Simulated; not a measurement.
Program: an electronic-structure code.

Input file:

```yaml
accuracy: low
crystal:
  lattice:
    - [7.84, 0.0, 0.0]
    - [0.0, 5.543717, 0.0]
    - [0.0, 0.0, 16.157788]
  atoms:
    - { symbol: Pt, position: [0.25, 0.25, 0.0618897] }
    - { symbol: Pt, position: [0.75, 0.25, 0.0618897] }
    - { symbol: Pt, position: [0.25, 0.75, 0.0618897] }
    - { symbol: Pt, position: [0.75, 0.75, 0.0618897] }
    - { symbol: Pt, position: [-0.00806059, -0.00967277, 0.14265269] }
    - { symbol: Pt, position: [0.51337687, 0.00496756, 0.13589888] }
    - { symbol: Pt, position: [-6.068e-05, 0.49754959, 0.13885037] }
    - { symbol: Pt, position: [0.49872225, 0.49054704, 0.14546606] }
    - { symbol: Pt, position: [0.25533062, 0.24277306, 0.22832767] }
    - { symbol: Pt, position: [0.73977349, 0.24443415, 0.24872637] }
    - { symbol: Pt, position: [0.23662562, 0.72592333, 0.22885347] }
    - { symbol: Pt, position: [0.74583525, 0.74124571, 0.2448086] }
    - { symbol: Pt, position: [0.00484143, -0.02053292, 0.31549514] }
    - { symbol: Pt, position: [0.46155587, 0.01100439, 0.32200805] }
    - { symbol: Pt, position: [0.01496814, 0.47423868, 0.32251868] }
    - { symbol: Pt, position: [0.49094689, 0.49983282, 0.32003798] }
    - { symbol: Ga, position: [0.26565532, 0.72319056, 0.39054993] }
basis:
  ecutwfc: 420.0
kpoints:
  mp_grid: { grid: [2, 3, 1] }
hamiltonian:
  xc: pbe
scf:
  occupations: { method: fermi_dirac, width: 0.1 }
  lower_state_search: "off"
  max_iter: 94
md:
  timestep: 3
  n_steps: 25
  ensemble: nvt_langevin
  temperature: 450.0
  initial_velocities: maxwell_boltzmann
  seed: 205512
  friction: 0.02
  constraints: [{ sites: [0, 1, 2, 3] }]
  temperature_schedule: [{ n_steps: 500, end_temperature: 100.0 }]
```

Run as:

```bash
$ dft run input.yaml --threads 4 --pin off --max-ram 10240MiB --backend cpu --events-out ev --progress --plain --runs-dir out
```

Question: What happens when this is run?

Answer: The input was rejected before any iteration.

```
Error: invalid value for `md.temperature_schedule`: takes 500 steps (the sum of its n_steps), more than the run's md.n_steps: 25 — raise that, or shorten the schedule
```

Time and hardware: the PBE dynamics run behind this (17 atoms in its input) lasted 0.06 s of wall time on 4 threads of Arm Neoverse V1, with a peak memory of 0.094 GiB. The host was shared, so the time is rough. The program was a development build.
